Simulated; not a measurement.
Results of a calculation; reference values are marked as such.
Species: Ar3+. Configuration: [Ne] 3s2 3p2.5 4s0.5 (fractional occupations, a model configuration).

Code: a radial shooting solver on a logarithmic mesh with Libxc functionals. Model: scalar-relativistic Kohn-Sham, BLYP, spin-polarised, spherical densities, finite nucleus; open shells are filled with parallel spins first; Fermi nuclear charge, rms radius 3.4274 fm.

Energy parts (hartree):
total: -525.80936
kinetic: 528.69830
electron-nucleus: -1227.36116
Hartree: 202.42438
exchange-correlation: -29.57088

Orbitals (lengths in bohr, moments of r in powers of bohr; r(max) is where P^2 peaks; r(90%) holds 90 % of the orbital's charge):
orbital  occ.  eigenvalue (hartree)  r(90%)      <r^4>   r(max)
1s up       1             -116.7497   0.153  0.0002521  0.05606
1s down     1             -116.7237   0.153  0.0002520  0.05606
2s up       1             -12.84945   0.646    0.07377   0.3381
2s down     1             -12.82609   0.645    0.07326   0.3383
2p up       3             -10.40513   0.622    0.06482   0.2798
2p down     3             -10.37249   0.621    0.06428   0.2802
3s up       1              -2.57576    1.88      5.334    1.121
3s down     1              -2.43486    1.91      5.660    1.121
3p up     2.5              -1.99267    2.06      7.636    1.179
3p down     0              -1.85974    2.12      8.422    1.184
3d up       0              -1.15893    2.54      17.27    1.261
3d down     0              -1.05102    2.69      21.43    1.292
4s up     0.5              -0.87070    4.34      153.0    2.842
4p up       0              -0.71332    4.86      238.6    3.163
4f up       0              -0.37824    6.54      752.3    3.853

The highest occupied level is 4s up at -23.693 eV. The configuration is held as typed, so some empty levels lie below it. The density falls to 0.001 e/bohr^3 at r = 3.64 bohr. Summed over all electrons, <r^2> = 15.80 bohr^2, which gives a Langevin (diamagnetic) susceptibility term of -12.5 x 10^-6 cm^3/mol. Spin moment in Bohr magnetons: 3. The electron density at the nucleus is 4367 e/bohr^3 (large components only).

Run time: the run behind this took 0.21 s of wall time on one thread (processor not recorded).
